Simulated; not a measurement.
Tl IV, configuration [Xe] 4f14 5d10. Method: Dirac Kohn-Sham, PBEsol, spin-unpolarised, spherical densities, finite nucleus; Fermi nuclear charge, rms radius 5.4759 fm; computed with a radial shooting solver on a logarithmic mesh with Libxc functionals.

Unscreened Slater integrals over Kohn-Sham orbitals (hartree). Large and small components are both included. Empty in this configuration: 6s1/2.

integral            value
F0(5d5/2,5d5/2)   0.66433
F2(5d5/2,5d5/2)   0.34681
F4(5d5/2,5d5/2)   0.23087
F0(5d5/2,5d3/2)   0.67521
F2(5d5/2,5d3/2)   0.35222
G2(5d5/2,5d3/2)   0.35167
G4(5d5/2,5d3/2)   0.23425
F0(5d5/2,5p3/2)   0.74497
F2(5d5/2,5p3/2)   0.37542
G1(5d5/2,5p3/2)   0.45917
G3(5d5/2,5p3/2)   0.28498
F0(5d5/2,5p1/2)   0.76719
G3(5d5/2,5p1/2)   0.26057
F0(5d5/2,6s1/2)   0.48320
G2(5d5/2,6s1/2)   0.11469
F0(5d3/2,5d3/2)   0.68673
F2(5d3/2,5d3/2)   0.35860
F0(5d3/2,5p3/2)   0.76111
F2(5d3/2,5p3/2)   0.38854
G1(5d3/2,5p3/2)   0.48253
G3(5d3/2,5p3/2)   0.29958
F0(5d3/2,5p1/2)   0.78527
G1(5d3/2,5p1/2)   0.44800
F0(5d3/2,6s1/2)   0.48652
G2(5d3/2,6s1/2)   0.10550
F0(5p3/2,5p3/2)   0.86937
F2(5p3/2,5p3/2)   0.46831
F0(5p3/2,5p1/2)   0.90837
G2(5p3/2,5p1/2)   0.47444
F0(5p3/2,6s1/2)   0.50619
G1(5p3/2,6s1/2)  0.045420
F0(5p1/2,5p1/2)   0.95534
F0(5p1/2,6s1/2)   0.51222
G1(5p1/2,6s1/2)  0.035267
F0(6s1/2,6s1/2)   0.41437

Run time: the calculation behind this took 0.15 s of wall time on one thread (processor not recorded).
